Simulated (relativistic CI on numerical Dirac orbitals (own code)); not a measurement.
# Inner-shell lines of Yb50+

Calculated at this level of theory: Dirac-Coulomb-Breit CI, orbitals from a KLI potential per configuration, QED by a radiative potential, valence Slater integrals scaled by 0.9 (own radial code, finite nucleus).

Configuration list (outside the closed core 2s2 2p6 3s2 3p6): 1s²3d², 1s3d²4p. Levels of other configurations are missing.

The table holds the strongest lines. The upper levels have an inner-shell vacancy. Auger decay, open to those above the ionisation limit, is not computed, and radiative decays to configurations outside the model are missing too. Absolute energies can be off by a few tenths of a per cent, and at this charge the scaling can make term splittings too narrow, so close lines can change order. LS names give the leading component, which can be well under half, for lower levels too. Brackets number the levels in order of energy.

| λ (Å) | Upper | Lower | A (s⁻¹) | gA (s⁻¹) |
| --- | --- | --- | --- | --- |
| 0.199921 | 1s3d²4p ³G°3 [10] | 1s²3d² ³F2 [1] | 6.32e+14 | 4.42e+15 |
| 0.199908 | 1s3d²4p ⁵G°2 [11] | 1s²3d² ³F2 [1] | 5.22e+14 | 2.61e+15 |
| 0.199905 | 1s3d²4p ³G°5 [22] | 1s²3d² ¹G4 [5] | 6.05e+14 | 6.65e+15 |
| 0.199904 | 1s3d²4p ⁵G°4 [16] | 1s²3d² ³F3 [3] | 6.13e+14 | 5.52e+15 |
| 0.199898 | 1s3d²4p ³F°3 [17] | 1s²3d² ³F3 [3] | 5.48e+14 | 3.83e+15 |
| 0.199898 | 1s3d²4p ³D°3 [21] | 1s²3d² ³P2 [4] | 6.00e+14 | 4.20e+15 |
| 0.199896 | 1s3d²4p ³F°4 [26] | 1s²3d² ¹G4 [5] | 5.74e+14 | 5.17e+15 |
| 0.199893 | 1s3d²4p ⁵D°2 [29] | 1s²3d² ³P1 [6] | 5.41e+14 | 2.70e+15 |
| 0.199892 | 1s3d²4p ³D°2 [18] | 1s²3d² ³F3 [3] | 5.89e+14 | 2.94e+15 |
| 0.199887 | 1s3d²4p ³G°3 [30] | 1s²3d² ¹G4 [5] | 5.83e+14 | 4.08e+15 |
| 0.199886 | 1s3d²4p ⁵D°4 [42] | 1s²3d² ³F4 [7] | 4.92e+14 | 4.43e+15 |
| 0.199886 | 1s3d²4p ³G°5 [43] | 1s²3d² ³F4 [7] | 6.08e+14 | 6.69e+15 |
| 0.199884 | 1s3d²4p ³D°3 [46] | 1s²3d² ³P2 [8] | 6.30e+14 | 4.41e+15 |
| 0.199884 | 1s3d²4p ³P°2 [47] | 1s²3d² ³P2 [8] | 5.19e+14 | 2.59e+15 |
| 0.199881 | 1s3d²4p ³D°3 [44] | 1s²3d² ³F4 [7] | 6.06e+14 | 4.24e+15 |
| 0.199582 | 1s3d²4p ³D°1 [37] | 1s²3d² ³F2 [1] | 1.30e+15 | 3.90e+15 |
| 0.199577 | 1s3d²4p ³F°2 [38] | 1s²3d² ³F2 [1] | 1.09e+15 | 5.44e+15 |
| 0.199575 | 1s3d²4p ³D°1 [41] | 1s²3d² ³P0 [2] | 1.33e+15 | 3.99e+15 |
| 0.199573 | 1s3d²4p ³G°3 [39] | 1s²3d² ³F2 [1] | 1.22e+15 | 8.56e+15 |
| 0.199571 | 1s3d²4p ³D°3 [68] | 1s²3d² ³P2 [4] | 9.68e+14 | 6.77e+15 |
| 0.199568 | 1s3d²4p ³D°2 [76] | 1s²3d² ³P1 [6] | 1.14e+15 | 5.72e+15 |
| 0.199568 | 1s3d²4p ¹G°4 [73] | 1s²3d² ¹G4 [5] | 1.03e+15 | 9.25e+15 |
| 0.199568 | 1s3d²4p ³G°4 [57] | 1s²3d² ³F3 [3] | 1.16e+15 | 1.04e+16 |
| 0.199567 | 1s3d²4p ³F°3 [58] | 1s²3d² ³F3 [3] | 1.18e+15 | 8.25e+15 |
| 0.199567 | 1s3d²4p ³D°2 [59] | 1s²3d² ³F3 [3] | 1.28e+15 | 6.38e+15 |
| 0.199566 | 1s3d²4p ¹D°2 [70] | 1s²3d² ³P2 [4] | 7.75e+14 | 3.88e+15 |
| 0.199562 | 1s3d²4p ¹H°5 [75] | 1s²3d² ¹G4 [5] | 1.23e+15 | 1.36e+16 |
| 0.199557 | 1s3d²4p ³F°4 [86] | 1s²3d² ³F4 [7] | 1.28e+15 | 1.15e+16 |
| 0.199557 | 1s3d²4p ¹F°3 [78] | 1s²3d² ¹G4 [5] | 1.09e+15 | 7.64e+15 |
| 0.199556 | 1s3d²4p ³G°5 [87] | 1s²3d² ³F4 [7] | 1.27e+15 | 1.40e+16 |
| 0.199555 | 1s3d²4p ³D°3 [95] | 1s²3d² ³P2 [8] | 1.01e+15 | 7.05e+15 |
| 0.199552 | 1s3d²4p ¹P°1 [99] | 1s²3d² ¹S0 [9] | 1.35e+15 | 4.04e+15 |
| 0.199552 | 1s3d²4p ³D°3 [89] | 1s²3d² ³F4 [7] | 9.35e+14 | 6.55e+15 |
| 0.199549 | 1s3d²4p ¹P°1 [96] | 1s²3d² ³P2 [8] | 9.22e+14 | 2.76e+15 |
| 0.199548 | 1s3d²4p ¹D°2 [97] | 1s²3d² ³P2 [8] | 1.21e+15 | 6.03e+15 |

The calculation behind this took 0.41 s of wall time on one thread (processor not recorded).
